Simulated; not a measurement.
Neutral mendelevium, 101 electrons, occupied as [Rn] 5f13 7s1 6d1 (not the ground configuration). All-electron calculation, scalar-relativistic Kohn-Sham, PBE, spin-unpolarised, spherical densities, finite nucleus; Fermi nuclear charge, rms radius 5.89 fm (estimated from 0.836 A^(1/3) + 0.57 fm). Program: a radial shooting solver on a logarithmic mesh with Libxc functionals.

Normalised radial functions P(r) = r R(r), r in bohr:

r              7s
0.0031     0.0402
0.004339   0.0411
0.006023   0.0375
0.008428   0.0266
0.0117     0.0072
0.01637   -0.0208
0.02291   -0.0489
0.0318    -0.0601
0.0445    -0.0345
0.06178    0.0276
0.08645    0.0819
0.121      0.0473
0.1679    -0.0685
0.235     -0.1066
0.3288     0.0470
0.4565     0.1630
0.6388    -0.0064
0.8867    -0.2379
1.241     -0.1663
1.736      0.1838
2.41       0.4917
3.373      0.5692
4.72       0.4227
6.552      0.2071
9.169      0.0602
12.73      0.0096
17.81      0.0006

7s: eigenvalue -4.364 eV, 6 radial nodes at r = 0.0128, 0.0542, 0.140, 0.304, 0.634, 1.48 bohr, <r> = 3.81 bohr, 90 % of the charge inside 5.70 bohr.

Cost: the run behind this needed 0.29 s (wall time) on one thread (processor not recorded).
